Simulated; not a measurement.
C$_{3}$H$_{9}$Al, SMILES `CC[CH2][AlH2]`. The species carries charge 0 and has multiplicity 1.

Z-matrix (Å, degrees):
```
C
C 1 1.521
H 1 1.094 2 110.9
H 1 1.093 2 111.8 3 120.4
H 1 1.094 2 110.9 3 -119.2
C 2 1.528 1 113.4 3 59.6
H 2 1.096 1 109.2 3 -63.1
H 2 1.096 1 109.2 3 -177.7
Al 6 1.958 2 117.0 1 -179.9
H 6 1.100 2 110.0 1 57.0
H 6 1.100 2 110.0 1 -56.8
H 9 1.591 6 119.9 2 179.8
H 9 1.592 6 120.9 2 -0.2
```

(1) List the harmonic frequencies (cm⁻¹, unscaled) at PBE0-D4/def2-TZVP. (Estimate.)

(2) Is this a minimum?

(3) Give the ideal-gas thermochemistry at 298.15 K and 1 bar (rigid rotor, harmonic oscillator; point group Cs, symmetry number 1).

(4) And at 400, 500, 600, 800 and 1000 K?

(5) Rotational constants (cm⁻¹)?

Answers

(1) Computed: 58, 102, 148, 252, 332, 459, 486, 659, 662, 774, 792, 908, 979, 1048, 1090, 1183, 1230, 1329, 1357, 1400, 1429, 1478, 1487, 1494, 1901, 1906, 2998, 3027, 3032, 3037, 3063, 3111, 3113.

(2) Yes, all 33 modes are real.

(3) Zero-point energy 277.1 kJ/mol; H(298) − E = 298.1 kJ/mol; entropy 339.3 J/(mol·K), of which translation 162.2, rotation 106.8, vibration 70.3; G(298) − E = 196.9 kJ/mol. Modes under 100 cm⁻¹ are hindered rotations or soft bends, so the harmonic entropy is rough.

(4) 
| T (K) | H − E (kJ/mol) | S (J/mol/K) | G − E (kJ/mol) |
| --- | --- | --- | --- |
| 400 | 310.3 | 374.4 | 160.5 |
| 500 | 324.7 | 406.4 | 121.5 |
| 600 | 341.2 | 436.4 | 79.3 |
| 800 | 379.2 | 490.9 | -13.5 |
| 1000 | 422.4 | 539.1 | -116.6 |

(5) 0.7488, 0.07394, 0.06986.

Wall times of runs on this molecule (13 atoms): PBE0-D4/def2-TZVP relaxation, 68 s; PBE0-D4/def2-TZVP vibrational analysis, 1.7 min. They ran on 4 threads of Intel Xeon Platinum 8488C. The hosts were shared with other jobs. The program was a development build.
